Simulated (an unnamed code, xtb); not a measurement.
**C4H4O2Se: 4 structures ranked**

4 gas-phase structures of C4H4O2Se, from a drawn sample of its isomers (lower ones may exist). Each was relaxed with GFN2-xTB:

A. `O=COC1=CC[Se]1`, a singlet
B. `O=COC1=C[Se]C1`, a singlet
C. `O=C=C1COC[Se]1`, a singlet
D. `CC1=C[Se]C(=O)O1`, a singlet

**Question.** Which do you expect lowest at r2SCAN-D4/def2-SVP, and how would the others follow?

**Answer.** Calculated order at r2SCAN-D4/def2-SVP: D (0.000), B (1.334), A (1.379), C (1.639) eV.

Energies above the lowest of each column, in eV; the last columns are at PBE0-D3(BJ)/def2-SVP geometries and were run for some of them only (a dash: not run or not comparable):

```
structure  GFN2-xTB  HF/STO-3G  r2SCAN-D4/def2-SVP  PBE0-D3(BJ)/def2-SVP  CCSD(T)/def2-SVP + ΔMP2/def2-TZVPP
        D     0.000      0.000               0.000                 0.000                               0.000
        B     1.451      1.676               1.334                 1.348                               1.241
        A     1.300      1.783               1.379                     –                                   –
        C     1.421      1.344               1.639                     –                                   –
```

Every level run on D puts it lowest or level with the lowest. Some further structures that were screened fall inside this span and aren't listed. Flexible structures stand in one conformer each, not always the lowest. Frequencies (GFN2-xTB) were run for B, D alone. ΔMP2 is the change of the MP2 energy from the smaller to the larger basis.

Over these structures GFN2-xTB departs from r2SCAN-D4/def2-SVP by 0.103 eV on average once a common shift is removed. The r2SCAN-D4/def2-SVP energy: about 1.9 s on a shared host (unnamed code).

Hardware for the timed runs behind this: 4 threads of Arm Neoverse V1. The machines were shared, and the unnamed code was a development build.
